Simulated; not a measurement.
F3.25+, 5.75 electrons, occupied as [He] 2s2 2p(up 1.5, down 0.25) (fractional occupations, a model configuration).

Calculated with a radial shooting solver on a logarithmic mesh with Libxc functionals: scalar-relativistic Kohn-Sham, PBEsol, spin-polarised, spherical densities, point nucleus.

Energy parts (hartree):
part                      energy
total                  -94.45775
kinetic                 94.45639
electron-nucleus      -210.59105
Hartree                 29.62346
exchange-correlation    -7.94654

Orbitals (lengths in bohr, moments of r in powers of bohr; <r^-3> diverges for s and p1/2; r(max) is where P^2 peaks):
| orbital | occ. | eigenvalue (hartree) | <r^-3> | <r^4> | r(max) |
|---|---|---|---|---|---|
| 1s up | 1 | -27.49053 | - | 0.004602 | 0.1146 |
| 1s down | 1 | -27.43371 | - | 0.004552 | 0.1145 |
| 2s up | 1 | -3.62523 | - | 1.365 | 0.7115 |
| 2s down | 1 | -3.49107 | - | 1.447 | 0.7171 |
| 2p up | 1.5 | -2.96396 | 12.55 | 1.319 | 0.6139 |
| 2p down | 0.25 | -2.81822 | 12.18 | 1.448 | 0.6227 |

The highest occupied level is 2p down at -76.688 eV. The density falls to 0.001 e/bohr^3 at r = 2.20 bohr.

Timing: the run behind this needed 0.05 s (wall time) on one thread (processor not recorded).
